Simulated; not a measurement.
Reactions of `CCC(C)(C)S`.

Calculated with an electronic-structure code (gas phase, PBE0-D4/def2-TZVP geometries, no zero-point term in ΔE). CBS: MP2 limit from def2 TZ/QZ plus the TZ coupled-cluster correction, frozen cores. Functionals use def2-TZVPP. For Ge, Ti outer-core shells are correlated without core-valence functions, which leaves a few kJ/mol of doubt a bond. Scalar relativity is left out up to krypton. Each species was taken in one conformer, which may not be the lowest.

```
                                                                          reaction  CCSD(T)/CBS(def2) (eV)
                                   `CCC(C)(C)S` + `CB(O)F` → `CCOB(C)F` + `CC(C)S`                       ?
                                 `CCC(C)(C)S` + `CC(N)N` → `CNC(C)N` + `CC(C)(C)S`                    0.29
                              `CCC(C)(C)S` + `[SH][GeH]` → `C[S][GeH]` + `CCC(C)S`                    0.07
`CCC(C)(C)S` + `C[O][Ti]([OH])([O]C)[O]C` → `C[O][Ti]([O]C)([O]C)[O]C` + `CCC(C)S`                       ?
                `CCC(C)(C)S` + `[OH][Al]([F])[F]` → `CC[O][Al]([F])[F]` + `CC(C)S`                    0.61
                                 `CCC(C)(C)S` + `C=COCO` → `C=COCOC` + `CC(C)(C)S`                    0.39
```

Q: Fill in the missing values. (Estimate.)

A: The calculation gave: `CCC(C)(C)S` + `CB(O)F` → `CCOB(C)F` + `CC(C)S`: +0.52 eV; `CCC(C)(C)S` + `C[O][Ti]([OH])([O]C)[O]C` → `C[O][Ti]([O]C)([O]C)[O]C` + `CCC(C)S`: +0.58 eV.

Largest T1 diagnostic: 0.022, for `C[O][Ti]([OH])([O]C)[O]C`.

Wall times of runs on species here (4 to 21 atoms): PBE0-D4/def2-TZVPP single point (16 runs), 1.2 to 14 s each on 2 to 5 threads, plus one NVIDIA H100 GPU for 5 of the runs; PBE0-D4/def2-TZVP vibrational analysis (10 runs), 21 s to 5.1 min each on 2 to 4 threads. They ran on various AMD EPYC, Arm Neoverse and Intel Xeon processors (where recorded). Some hosts and some GPUs were shared, and the program was a development build.
